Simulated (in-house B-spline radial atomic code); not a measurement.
## Response and correlation of the californium ion Cf⁸⁸⁺

Closed shell [He] 2s2 2p6. Computed with a B-spline radial code for spherical atoms: Dirac-Hartree-Fock, relativistic RPA (time-dependent Dirac-Hartree-Fock) for the response and second-order many-body perturbation theory for correlation, no-pair Dirac-Coulomb Hamiltonian, finite nucleus.

Command:
```bash
python run_mb.py task.json out
```
Settings (nuclear radius in fm, box in bohr, cutoff in hartree):
```
basis_form          2
Z                   98
core_configuration  [He] 2s2 2p6
rms_radius          5.84348
mass_number         251
speed_of_light      137.036
box_radius          1.241
lmax                7
intervals           53
virtual_cutoff      240100.0
```

Run time, properties included: 0.5 s on 1 thread of Intel(R) Xeon(R) 6975P-C (shared host).

```json
{"multipole (bohr³, bohr⁵, bohr⁷)": "dipole", "uncoupled": "1.1792e-05", "coupled RPA": "?"}
{"multipole (bohr³, bohr⁵, bohr⁷)": "quadrupole", "uncoupled": "4.8901e-08", "coupled RPA": "4.9524e-08"}
{"multipole (bohr³, bohr⁵, bohr⁷)": "octupole", "uncoupled": "3.5093e-10", "coupled RPA": "3.5527e-10"}
```

Problem. What is the coupled dipole polarisability?

Solution. 1.1832e-05 atomic units, +0 % against the uncoupled value.

Problem. Which subshells carry the dipole polarisability?

Solution. 2p3/2 74.2 %, 2p1/2 16.6 %, 2s1/2 9.1 %.

Problem. What does the dipole shielding factor come to?

Solution. The dipole shielding factor is 0.102, against the exact N/Z = 10/98 = 0.102 of the non-relativistic theorem.

Dipole polarisability at imaginary frequency:

| u (Eh) | α(iu) (bohr³) |
| --- | --- |
| 0 | 1.183e-05 |
| 16.8 | 1.183e-05 |
| 42 | 1.179e-05 |
| 84 | 1.166e-05 |
| 126 | 1.145e-05 |
| 168 | 1.117e-05 |
| 252 | 1.046e-05 |
| 336 | 9.611e-06 |
| 420 | 8.723e-06 |
| 588 | 7.044e-06 |
| 840 | 5.071e-06 |
| 1260 | 3.078e-06 |
| 1680 | 2.018e-06 |
| 2520 | 1.039e-06 |
| 4200 | 4.186e-07 |
| 8400 | 1.14e-07 |

Problem. What dispersion coefficients follow for two such ions (the dispersion part alone)?

Solution. C6 = (3/π)∫α(iu)²du = 7.63e-08 hartree·bohr⁶ and C8 = 1.719e-09 hartree·bohr⁸.

Lowest J = 1 odd-parity excitations:

```
energy (eV)  oscillator strength  leading channel  weight
      14536                0.214     2p3/2 → s1/2     1.0
      16531                0.133     2p3/2 → d3/2   0.994
      16910                 2.29     2p3/2 → d5/2   0.993
      19958               0.0301     2p1/2 → s1/2     1.0
      20963                0.271     2s1/2 → p1/2   0.998
      21249                 0.03     2p3/2 → s1/2   0.999
      21993                0.753     2p1/2 → d3/2   0.989
      22060               0.0264     2p3/2 → d3/2   0.996
```

Second-order correlation energy by the highest angular momentum of the excited pair (hartree): s -0.03706, p -0.1886, d -0.1923, f -0.05012, g -0.01857, h -0.006906, i -0.003121, k -0.001613.

Problem. What is the second-order correlation energy at the partial-wave limit?

Solution. The listed waves sum to -0.49825 hartree; extrapolating the increments as (l + 1/2)⁻⁴ gives -0.50155 hartree, -1.36 eV per electron.
